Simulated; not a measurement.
trans-Ge(NCMe)2Cl4 (C₄H₆Cl₄GeN₂). Charge 0, multiplicity 1. Geometry PBE-D4/def2-SVP; atoms count from 1.

```xyz
17

Ge    0.005   -0.001    0.009
N    -0.898   -1.898    0.342
C    -1.414   -2.928    0.500
C    -2.055   -4.212    0.698
H    -2.787   -4.146    1.527
H    -1.296   -4.980    0.947
H    -2.585   -4.516   -0.227
N     0.906    1.896   -0.326
C     1.415    2.928   -0.497
C     2.048    4.214   -0.711
H     2.672    4.181   -1.626
H     2.692    4.466    0.155
H     1.276    5.001   -0.828
Cl    0.820   -0.013    2.108
Cl   -0.810    0.007   -2.091
Cl   -1.866    1.017    0.743
Cl    1.878   -1.015   -0.723
```

**Question.** Estimate the Mulliken populations from the PBE0/def2-TZVP orbitals of the program.

**Answer.** 
```tsv
atom	charge (e)
Ge1	0.87
N2	0.02
C3	-0.05
C4	-0.26
H5	0.19
H6	0.19
H7	0.19
N8	0.02
C9	-0.05
C10	-0.26
H11	0.19
H12	0.19
H13	0.19
Cl14	-0.36
Cl15	-0.36
Cl16	-0.36
Cl17	-0.36
```
Mulliken values depend strongly on the basis.

**Question.** And the Mayer bond orders between heavy atoms (over 0.3)?

**Answer.** Ge1–N2 0.46 (2.13 Å); Ge1–N8 0.46 (2.13 Å); Ge1–Cl14 0.88 (2.25 Å); Ge1–Cl15 0.88 (2.25 Å); Ge1–Cl16 0.88 (2.25 Å); Ge1–Cl17 0.88 (2.25 Å); N2–C3 2.75 (1.16 Å); C3–C4 0.99 (1.45 Å); N8–C9 2.75 (1.16 Å); C9–C10 0.99 (1.45 Å).
